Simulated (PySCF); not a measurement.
Species: C₆H₁₆O₃Si.
SMILES with atom numbers: `[CH3:1][CH2:2][O:3][SiH:4]([O:5][CH2:6][CH3:7])[O:8][CH2:9][CH3:10]` (hydrogens: H11, H12, H13 on C1; H14, H15 on C2; H16 on Si4; H17, H18 on C6; H19, H20, H21 on C7; H22, H23 on C9; H24, H25, H26 on C10)

Computed with PySCF 2.14.0, PBE0-D3(BJ)/def2-SVP geometry optimisation, gas phase.

Q: Give the optimised bond lengths and angles.

A: 
```csv
bond,length (bohr),order
"C1–C2, C6–C7, C9–C10",2.858,single
"C2–O3, O5–C6, O8–C9",2.667,single
"O3–Si4, Si4–O5",3.112,single
Si4–O8,3.132,single
C1–H11 and 8 like bonds,2.080,single
C2–H14 and 5 like bonds,2.088,single
Si4–H16,2.802,single
```

Bonds in one row agree within 0.02 bohr and their mean is given. Orders are formal, as drawn. A selection of angles:
```csv
angle,degrees
C1–C2–O3,109.5
C2–O3–Si4,126.8
O3–Si4–O5,108.0
O3–Si4–O8,105.0
O5–Si4–O8,113.5
Si4–O5–C6,124.3
O5–C6–C7,111.3
Si4–O8–C9,125.2
```

Torsions: C1–C2–O3–Si4 153° (antiperiplanar); C2–O3–Si4–O5 -159° (antiperiplanar); O3–Si4–O5–C6 49° (synclinal); Si4–O5–C6–C7 -94° (anticlinal); O3–Si4–O8–C9 170° (antiperiplanar); Si4–O8–C9–C10 81° (synclinal). The mirror-image conformer, all signs reversed, is as good.

Si4 (oxygen-bound silicon) is distorted tetrahedral (angles from 105.0° to 114.9°). O3 (silyl ether oxygen) is bent (angle 126.8°). Of the pairs four or more bonds apart, O8···H14 is among the closest relative to their van der Waals radii: 2.57 Å, 95 % of the sum of Bondi's values.

Point group: C1 (no symmetry element, even within 0.4 Å). No frequency check. The numbers are those of one conformer.

On one thread, Arm Neoverse V2 (shared host), this took 11 min wall. These figures are those of the optimisation.
